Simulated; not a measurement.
The numbers below are computed, except where a source is named.
Correlation energies from several functionals, in hartree. Species: Re [Xe] 4f14 5d5 6s2; Pb3+ [Xe] 4f14 5d10 6s1; Bh [Rn] 5f14 6d5 7s2. Code: a radial shooting solver on a logarithmic mesh with Libxc functionals. Model: non-relativistic Kohn-Sham, PBE, spin-polarised, spherical densities, point nucleus. Every spin shell is full or empty, so the densities are truly spherical. Functionals are evaluated on that one density, not self-consistently.

functional,Re,Pb3+,Bh
PW92,-7.6678,-8.4093,-11.543
VWN5,-7.7000,-8.4437,-11.588
PZ,-7.6677,-8.4161,-11.554
Wigner,-3.9486,-4.2861,-5.7123
Chachiyo,-7.5774,-8.3196,-11.424
PBE,-4.4751,-4.9501,-6.9788
PBEsol,-5.0207,-5.5344,-7.7625
P86,-5.0398,-5.5539,-7.8097
TPSS,-4.4725,-4.9465,-6.9725
revTPSS,-4.5136,-4.9845,-7.0227
B95,-5.5422,-6.1610,-8.7275
Tao-Mo,-4.3703,-4.8420,-6.8544

Timing: 3 timed runs behind this needed 0.26 to 0.34 s of wall time each, on one thread of Arm Neoverse V2. The hosts were shared, so the times are rough.
